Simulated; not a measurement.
Question: The table gives one normalised radial function P(r) = r R(r) of Ds in [Rn] 5f14 6d7.5 7s1 7p1.5 (r in bohr). Method: scalar-relativistic Kohn-Sham, PBE, spin-unpolarised, spherical densities, finite nucleus; Fermi nuclear charge, rms radius 6.05 fm (estimated from 0.836 A^(1/3) + 0.57 fm); computed with a radial shooting solver on a logarithmic mesh with Libxc functionals.

r              P
0.001997   0.0001
0.002772   0.0003
0.003848   0.0008
0.005342   0.0018
0.007415   0.0041
0.01029    0.0091
0.01429    0.0195
0.01984    0.0399
0.02754    0.0759
0.03823    0.1290
0.05307    0.1848
0.07367    0.1978
0.1023     0.1017
0.142     -0.1092
0.1971    -0.2709
0.2736    -0.1369
0.3798     0.2438
0.5272     0.3942
0.7318     0.0108
1.016     -0.5633
1.41      -0.8344
1.958     -0.7120
2.718     -0.4224
3.773     -0.1786
5.237     -0.0512
7.27      -0.0088
10.09     -0.0008
14.01     0.0000

Which n and l does it have? It may be an empty orbital.

Answer: n = 6, l = 2: the number of nodes gives n - l - 1 = 3, the rise at small r (about r^(l+1), flatter next to the nucleus through relativity) gives l, and the extent must fit the shell. The curve is that of 6d. 6d: eigenvalue -10.305 eV, 3 radial nodes at r = 0.121, 0.310, 0.736 bohr, <r> = 1.82 bohr, 90 % of the charge inside 2.77 bohr.

Cost: the calculation behind this took 0.19 s (wall time) on one thread (processor not recorded).
